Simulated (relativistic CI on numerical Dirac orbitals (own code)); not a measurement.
**Forbidden transitions in Ra⁴⁹⁺**

Method of calculation: Dirac-Coulomb-Breit CI, KLI orbitals optimised for each configuration, model QED, unscaled Slater integrals (own radial code, finite nucleus).

Configurations in the expansion (outside the closed core [Ar] 3d10): 4s²4p⁶4d³, 4s²4p⁶4d²4f, 4s²4p⁵4d⁴, 4s4p⁶4d⁴, 4s4p⁶4d³4f, 4s²4p⁶4d²5s, 4s²4p⁶4d4f5s, 4s²4p⁶4d²5p, 4s²4p⁶4d²5d, 4s²4p⁵4d³5s, 4s²4p⁶4d4f², 4s²4p⁶4f³, 4s4p⁶4d4f³, 4s²4p⁶4f²5s, 4s²4p⁶4f²5p, 4s²4p⁶4d5s², 4s²4p⁶4f5s², 4s4p⁶4d4f5s², 4s²4p⁶5s²5p. Double excitations out of closed p, d and f shells are left out; levels of such configurations are missing from the list, as are those of other unlisted configurations, and high levels can miss mixing partners. These lack a partner that the ground configuration has and come out too high: 4s²4p⁶4d²5d, 4s²4p⁵4d³5s.

```tsv
λ vac (Å)	Lower	Upper	Type	A (s⁻¹)	log gf
46.370	4s²4p⁶4d³ ²H11/2 [13]	4s²4p⁶4d²4f ²K°15/2 [136]	M2	2.89e+04	-6.83
180.57	4s²4p⁶4d³ ⁴F5/2 [2]	4s²4p⁶4d³ ²D3/2 [16]	M1	1.52e+05	-5.53
188.36	4s²4p⁶4d³ ⁴P3/2 [3]	4s²4p⁶4d³ ²D3/2 [16]	M1	8.18e+04	-5.76
203.68	4s²4p⁶4d³ ⁴F7/2 [8]	4s²4p⁶4d³ ²D5/2 [19]	M1	3.27e+05	-4.91
207.09	4s²4p⁶4d³ ⁴F3/2 [1]	4s²4p⁶4d³ ²D5/2 [7]	M1	6.61e+04	-5.59
211.00	4s²4p⁶4d³ ⁴F5/2 [2]	4s²4p⁶4d³ ²F7/2 [15]	M1	3.00e+04	-5.80
212.24	4s²4p⁶4d³ ⁴F5/2 [2]	4s²4p⁶4d³ ²F5/2 [14]	M1	2.25e+04	-6.04
220.30	4s²4p⁶4d³ ⁴P3/2 [10]	4s²4p⁶4d³ ²D5/2 [19]	M1	6.28e+05	-4.56
228.70	4s²4p⁶4d³ ⁴P5/2 [12]	4s²4p⁶4d³ ²D5/2 [19]	M1	5.44e+05	-4.59
232.21	4s²4p⁶4d³ ⁴F5/2 [2]	4s²4p⁶4d³ ⁴P5/2 [12]	M1	1.03e+05	-5.30
233.62	4s²4p⁶4d³ ²G7/2 [5]	4s²4p⁶4d³ ²F7/2 [15]	M1	1.93e+05	-4.90
234.24	4s²4p⁶4d³ ²H9/2 [6]	4s²4p⁶4d³ ²F7/2 [15]	M1	1.54e+05	-4.99
235.14	4s²4p⁶4d³ ²G7/2 [5]	4s²4p⁶4d³ ²F5/2 [14]	M1	2.71e+05	-4.87
241.56	4s²4p⁶4d³ ⁴F5/2 [2]	4s²4p⁶4d³ ⁴P3/2 [10]	M1	4.62e+05	-4.79
242.64	4s²4p⁶4d³ ⁴P3/2 [10]	4s²4p⁶4d³ ²P3/2 [18]	M1	6.90e+05	-4.61
243.34	4s²4p⁶4d³ ²D5/2 [7]	4s²4p⁶4d³ ²D3/2 [16]	M1	5.68e+05	-4.70
245.26	4s²4p⁶4d³ ⁴P3/2 [3]	4s²4p⁶4d³ ⁴P5/2 [12]	M1	6.18e+05	-4.48
247.44	4s²4p⁶4d³ ⁴P3/2 [3]	4s²4p⁶4d³ ²P1/2 [11]	M1	6.98e+04	-5.89
250.59	4s²4p⁶4d³ ²P1/2 [11]	4s²4p⁶4d³ ²P3/2 [18]	M1	4.54e+05	-4.77
251.36	4s²4p⁶4d³ ⁴F7/2 [8]	4s²4p⁶4d³ ²G9/2 [17]	M1	9.99e+05	-4.02
252.05	4s²4p⁶4d³ ²F5/2 [14]	4s²4p⁶4d³ ²D5/2 [19]	M1	3.33e+05	-4.72
252.86	4s²4p⁶4d³ ⁴P5/2 [12]	4s²4p⁶4d³ ²P3/2 [18]	M1	6.02e+05	-4.64
253.12	4s²4p⁶4d³ ²H9/2 [6]	4s²4p⁶4d³ ²H11/2 [13]	M1	3.57e+05	-4.39
253.82	4s²4p⁶4d³ ²F7/2 [15]	4s²4p⁶4d³ ²D5/2 [19]	M1	2.04e+05	-4.93
255.72	4s²4p⁶4d³ ⁴P3/2 [3]	4s²4p⁶4d³ ⁴P3/2 [10]	M1	1.06e+06	-4.38
257.09	4s²4p⁵4d⁴ ⁴H°13/2 [46]	4s²4p⁵4d⁴ ⁴I°15/2 [112]	M1	3.49e+05	-4.26
259.28	4s²4p⁶4d³ ⁴F3/2 [1]	4s²4p⁶4d³ ⁴P1/2 [4]	M1	2.59e+05	-5.28
259.90	4s²4p⁶4d³ ²G7/2 [5]	4s²4p⁶4d³ ⁴P5/2 [12]	M1	3.88e+04	-5.63
262.19	4s²4p⁶4d³ ⁴P1/2 [4]	4s²4p⁶4d³ ²P1/2 [11]	M1	1.09e+06	-4.65
265.30	4s²4p⁶4d³ ⁴F5/2 [2]	4s²4p⁶4d³ ⁴F7/2 [8]	M1	1.25e+06	-3.98
266.80	4s²4p⁶4d³ ⁴F9/2 [9]	4s²4p⁶4d³ ²G9/2 [17]	M1	7.07e+05	-4.12
271.50	4s²4p⁶4d³ ⁴P1/2 [4]	4s²4p⁶4d³ ⁴P3/2 [10]	M1	1.84e+05	-5.09
271.80	4s²4p⁵4d⁴ ²K°15/2 [51]	4s²4p⁵4d⁴ ⁴I°15/2 [112]	M1	3.66e+05	-4.19
275.53	4s²4p⁶4d³ ⁴F3/2 [1]	4s²4p⁶4d³ ⁴P3/2 [3]	M1	6.94e+05	-4.50
281.72	4s²4p⁶4d³ ²F5/2 [14]	4s²4p⁶4d³ ²P3/2 [18]	M1	5.85e+04	-5.55
282.41	4s²4p⁶4d³ ²G7/2 [5]	4s²4p⁶4d³ ⁴F9/2 [9]	M1	3.32e+05	-4.40
283.33	4s²4p⁶4d³ ²H9/2 [6]	4s²4p⁶4d³ ⁴F9/2 [9]	M1	5.76e+05	-4.16
294.10	4s²4p⁶4d³ ⁴F3/2 [1]	4s²4p⁶4d³ ⁴F5/2 [2]	M1	8.87e+05	-4.16
300.59	4s²4p⁶4d³ ²H11/2 [13]	4s²4p⁶4d³ ²G9/2 [17]	M1	6.38e+04	-5.06
302.06	4s²4p⁶4d³ ²D5/2 [7]	4s²4p⁶4d³ ²F7/2 [15]	M1	7.23e+04	-5.10
302.06	4s²4p⁶4d³ ²G7/2 [5]	4s²4p⁶4d³ ⁴F7/2 [8]	M1	2.93e+05	-4.49
304.61	4s²4p⁶4d³ ²D5/2 [7]	4s²4p⁶4d³ ²F5/2 [14]	M1	2.77e+05	-4.64
309.35	4s²4p⁵4d⁴ ²I°13/2 [62]	4s²4p⁵4d⁴ ⁴I°15/2 [112]	M1	6.74e+04	-4.81
318.37	4s²4p⁶4d³ ²D3/2 [16]	4s²4p⁶4d³ ²D5/2 [19]	M1	1.18e+05	-4.97
347.49	4s²4p⁶4d³ ²D5/2 [7]	4s²4p⁶4d³ ⁴P5/2 [12]	M1	2.07e+05	-4.65
```

Terms are leading LS components. Brackets give the number of a level in order of energy, since labels repeat. The list gives strong lines, with weight on those to low levels, among the lowest 200 of 2172 levels, so that lines to higher ones, which can be the strongest, are missing. Levels whose partners in the same complex of configurations lie outside the list can be far off, and so can their lines. Rates are taken at the computed energies, electric ones in the length gauge.

At this charge energies of transitions that change n are usually good to better than 1 %, and those within a shell (Δn = 0) to a few per cent.

LS names give the leading component of a level, which can be under half, so a name can repeat, a term be missing and a line seem to break the LS rules.

Time and hardware: the calculation behind this took 2.8 s on one thread of Arm Neoverse N1. The host was shared with other jobs.
